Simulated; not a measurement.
**Relaxing a trial structure of CH2FSi2**

The starting geometry of this gas-phase doublet was optimised with GFN2-xTB.

```xyz
6

C     0.7785    0.4895    0.2512
F    -0.9186   -1.3308    0.6970
Si   -0.6768    0.7189    1.3028
Si    0.7777   -1.2364   -0.3351
H    -2.0330    1.0016    0.8208
H     1.5814    1.2049    0.1438
```

**Question.** Predict what becomes of its bonds when it is optimised with PBE0-D3(BJ)/def2-SVP.

**Answer.** A new bond forms, giving a structure given below by its coordinates. Contacts that close: F2–Si3 (2.15 → 1.75 Å).

The energy falls by 0.61 eV over 11 steps:

```csv
step,E − E(last) (eV)
1,0.613
2,0.283
3,0.103
4,0.041
5,0.019
7,0.001
8,0.000
9,0.000
10,0.000
11,0.000
```

Final geometry (Å):

```xyz
6

C     0.8011    0.4639    0.2560
F    -0.9651   -1.2400    0.8089
Si   -0.6989    0.4291    1.2500
Si    0.8126   -1.1893   -0.3378
H    -1.9604    1.1085    0.7845
H     1.5201    1.2754    0.1189
```

The end wasn't checked by frequencies. Open shells are spin-unrestricted. Run with an electronic-structure code, 53 s on 1 thread of Arm Neoverse V1, on a shared host.
